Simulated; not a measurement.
Ge16+, configuration [Ne] 3s2 3p4 (the NIST ground configuration). All-electron calculation, scalar-relativistic Kohn-Sham, MS2 meta-GGA, spin-unpolarised, spherical densities, finite nucleus; meta-GGA in the generalised Kohn-Sham scheme; Fermi nuclear charge, rms radius 4.0742 fm. Program: a radial shooting solver on a logarithmic mesh with Libxc functionals.

Local quantities along the radius. ELF = 1/(1 + alpha^2) is the electron localisation function; alpha = (tau - tau_W)/tau_unif compares the Pauli kinetic energy density with that of the uniform gas. tau is taken from the large components.

```
   r/bohr * ELF (the largest magnitude, 1, reaches the edge; | marks zero)
   0.0022 |                                                      *
 0.002753 |                                                      *
 0.003417 |                                                      *
 0.004274 |                                                      *
 0.005348 |                                                      *
  0.00669 |                                                      *
  0.00837 |                                                      *
  0.01047 |                                                      *
    0.013 |                                                      *
  0.01626 |                                                      *
  0.02034 |                                                      *
  0.02545 |                                                     *
  0.03184 |                                                   *
  0.03983 |                                              *
  0.04983 |                                *
  0.06185 |                  *
  0.07737 |               *
   0.0968 |                        *
   0.1211 |                                     *
   0.1515 |                                             *
   0.1895 |                                            *
   0.2352 |                                *
   0.2943 |        *
   0.3682 |          *
   0.4606 |                                     *
   0.5763 |                                               *
    0.721 |                                             *
   0.8948 |                                *
    1.119 |       *
    1.401 *
    1.752 *
```

On this mesh the ELF has minima near r = 0.077, 0.33 bohr, which separate the shells, and maxima near 0.17 (0.84), 0.58 (0.87).

Timing: the calculation behind this needed 0.07 s (wall time) on one thread (processor not recorded).
